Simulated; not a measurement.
`BrC1=C[SiH2]1` and `[ZnH][C]1=C[SiH2]1` differ in one atom or group.

PBE0-D4/def2-TZVP geometries, multiplicity 1.

Scalar relativity is left out up to krypton.

```
                             property  `BrC1=C[SiH2]1`
  LUMO energy (B3LYP/def2-TZVPP) / eV            -0.97
HOMO–LUMO gap (B3LYP/def2-TZVPP) / eV             6.44
    HOMO energy (PBE/def2-TZVPP) / eV            -6.47
    LUMO energy (PBE/def2-TZVPP) / eV            -1.63
LUMO energy (ωB97M-V/def2-TZVPP) / eV             1.07
 HOMO–LUMO gap (PBE0/def2-TZVPP) / eV             6.88
```

Problem. What does the change do to each property? (Best estimate.)

Solution. The program gave:
| property | `[ZnH][C]1=C[SiH2]1` | shift |
| --- | --- | --- |
| LUMO energy (B3LYP/def2-TZVPP) / eV | -1.44 | -0.47 |
| HOMO–LUMO gap (B3LYP/def2-TZVPP) / eV | 4.88 | -1.56 |
| HOMO energy (PBE/def2-TZVPP) / eV | -5.53 | 0.94 |
| LUMO energy (PBE/def2-TZVPP) / eV | -2.10 | -0.47 |
| LUMO energy (ωB97M-V/def2-TZVPP) / eV | 0.45 | -0.62 |
| HOMO–LUMO gap (PBE0/def2-TZVPP) / eV | 5.30 | -1.58 |

With PBE0 the HOMO rises by 1.13 eV and the LUMO falls by 0.45 eV, so the gap narrows by about 1.58 eV. PBE moves the HOMO by 0.94 eV and ωB97M-V by 1.20 eV.

B3LYP here is the variant with VWN-RPA as its local correlation; programs differ in this.

Spin–orbit coupling is left out; it splits and shifts lone-pair levels of the heavy atoms by tenths of an eV.

Positive LUMOs are unbound, so they and the gaps depend on the basis.

Wall-clock times of runs on species here (7 to 8 atoms): PBE0-D4/def2-TZVPP single point (2 runs), 2.9 s each on 2 to 4 threads; B97M-V/def2-TZVPP single point, 10 s on 2 threads; PBE0-D4/def2-TZVP relaxation (2 runs), 26 to 32 s each on 2 to 4 threads; PBE0-D4/def2-TZVP vibrational analysis, 1.9 min on 2 threads. They ran on Arm Neoverse V1 or Arm Neoverse V2. The hosts were shared with other jobs. The program was a development build.
